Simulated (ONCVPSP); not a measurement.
**Configuration tests for protactinium (Pa) (ONCV)**

Pa (Z = 91), optimised norm-conserving Vanderbilt (ONCV), made with ONCVPSP 4.0.1 (PBE, scalar-relativistic). Core [Xe] 4f14, reference 5d10 5f2 6s2 6p6 6d1 7s1 (charge +1). Waves: 6s+7s: rc 2.25 bohr, ncon 4, nbas 8, qcut 5.7 1/bohr, 2 projectors; 6p: rc 2.05 bohr, ncon 4, nbas 9, qcut 4.7 1/bohr, 2 projectors, debl 3.5 Ha; 5d+6d: rc 1.80 bohr, ncon 4, nbas 9, qcut 8.6 1/bohr, 2 projectors; 5f: rc 1.30 bohr, ncon 5, nbas 8, qcut 7.8 1/bohr, 2 projectors, debl 3 Ha. Local part: polynomial inside 1.15 bohr (lpopt 5, dvloc0 0 Ha). Core correction: none.

Energies are relative to the spin-unpolarised reference configuration 5d10 5f2 6s2 6p6 6d1 7s1; without spin polarisation the order of configurations can differ from experiment.

```
   valence configuration  charge  ΔE all-electron (eV)  error AE − PS (meV)
5d10 5f2 6s2 6p6 6d1 7s0      +2                11.825                 -5.7
5d10 5f2 6s2 6p6 6d0 7s0      +3                29.712                 -9.6
```

**Question.** What are ΔE and the potential's error for 5d10 5f2 6s2 6p5 6d1 7s2?

**Answer.** ΔE = 20.077 eV all-electron; the error (AE − PS) is -28 meV.

**Question.** What are ΔE and the potential's error for 5d10 5f2 6s2 6p6 6d1 7s2?

**Answer.** ΔE = -6.589 eV all-electron; the error (AE − PS) is +3.5 meV.

Note: ghosts flagged at negative energy: s at -295.3 eV, p at -24.4 eV; no localised positive-energy state flagged. A true bound ghost makes a file unfit for plane-wave use.

Cost: the ONCVPSP run behind this took 7.7 s on one thread (processor not recorded).
